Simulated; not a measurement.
The numbers below are computed, except where a source is named.
Kinetic energies: the exact non-interacting value of the Kohn-Sham orbitals and orbital-free approximations, as 100 (|E| - |E exact|)/|E exact|, negative where the magnitude is too small. Species: Yb [Xe] 4f14 6s2; Au [Xe] 4f14 5d10 6s1. Level of theory: non-relativistic Kohn-Sham, exchange-only PBE, spin-polarised, spherical densities, point nucleus (a radial shooting solver on a logarithmic mesh with Libxc functionals). Every spin shell is full or empty, so the densities are truly spherical. Functionals are evaluated on that one density, not self-consistently.

\begin{tabular}{lrr}
functional & Yb & Au \\ \hline
exact (hartree) & 13391.2 & 17864.3 \\
Thomas-Fermi & -4.89 & -4.65 \\
von Weizsacker & -62.92 & -64.44 \\
TF + vW/9 & -0.77 & -0.70 \\
TF + vW/5 & +2.52 & +2.47 \\
LC94 & -0.05 & +0.01 \\
APBEK & -0.02 & +0.04 \\
revAPBEK & +0.13 & +0.17 \\
Perdew 92 & -0.76 & -0.69 \\
Thakkar & -0.81 & -0.79 \\
Pearson & -0.94 & -0.85 \\
LKT & +16.69 & +15.98 \\
DePristo-Kress & -0.26 & -0.21 \\
\end{tabular}

Of two timed runs behind this, the shorter took 0.32 s of wall time and the longer 0.33 s, on one thread (processor not recorded).
